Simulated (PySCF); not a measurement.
# How methods differ on the ionisation energy of Fr(62+)

Fr(62+) [Ar] 3d7 [3d3/2^4 3d5/2^3, M_J = 9/2] → Fr(63+) [Ar] 3d6 [3d3/2^4 3d5/2^2, M_J = 4], as a difference of total energies. Computed with PySCF 2.14 in an uncontracted even-tempered set (15 s from 20 bohr⁻², ratio 2.8; 13 p from 26 bohr⁻², ratio 2.8; 8 d from 26 bohr⁻², ratio 2.8; 3 f from 90 bohr⁻², ratio 3), with the two-component X2C-1e Hamiltonian. Correlated levels: [Ne] frozen; the 72 highest virtual spinors dropped. "Screened" scales the spin-orbit matrix elements by Boettger's factors to mimic the two-electron term; Breit and QED terms are absent.

```tsv
method	ionisation energy (eV)
GHF (spin-free)	6900.9
GMP2 (spin-free)	6901.9
GHF (screened spin-orbit)	6852.2
GMP2 (screened spin-orbit)	6852.3
```

Breit and QED terms and the two-electron picture change are absent.

The spin-free rows relax to the high-spin LS determinant and lack the spin-orbit shift.

The labels give the starting determinants; with spin-orbit coupling the two ends relaxed to ⟨J²⟩ = 24.75, ⟨L²⟩ = 16.49, ⟨S²⟩ = 2.49 and ⟨J²⟩ = 20.00, ⟨L²⟩ = 13.67, ⟨S²⟩ = 2.75.

For comparison: 6849 ± 15 eV (theoretical estimate listed by NIST; NIST Atomic Spectra Database, ionization energies).
